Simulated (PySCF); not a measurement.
## How methods differ on the ionisation energy of Am⁶⁸⁺

Am⁶⁸⁺ [Ar] 3d9 [3d3/2^4 3d5/2^5, M_J = 5/2] → Am⁶⁹⁺ [Ar] 3d8 [3d3/2^4 3d5/2^4, M_J = 4], as a difference of total energies. All numbers are calculated (PySCF 2.14, the two-component X2C-1e Hamiltonian, in an uncontracted even-tempered set (15 s from 24 bohr⁻², ratio 2.8; 13 p from 31 bohr⁻², ratio 2.8; 8 d from 31 bohr⁻², ratio 2.8; 3 f from 110 bohr⁻², ratio 3)). Correlated levels: [Ne] frozen; the 72 highest virtual spinors dropped. "Screened" scales the spin-orbit matrix elements by Boettger's factors to mimic the two-electron term; Breit and QED terms are absent.

```tsv
method	ionisation energy (eV)
GHF (spin-free)	8307.3
GMP2 (spin-free)	8308.7
GHF (screened spin-orbit)	8219.4
GMP2 (screened spin-orbit)	8220.8
```

Breit and QED terms and the two-electron picture change are absent.

The spin-free rows relax to the high-spin LS determinant and lack the spin-orbit shift.

The labels give the starting determinants; with spin-orbit coupling the two ends relaxed to ⟨J²⟩ = 8.75, ⟨L²⟩ = 6.20, ⟨S²⟩ = 0.95 and ⟨J²⟩ = 20.00, ⟨L²⟩ = 13.53, ⟨S²⟩ = 1.86.

For comparison: 8210 ± 50 eV (theoretical estimate listed by NIST; NIST Atomic Spectra Database, ionization energies).
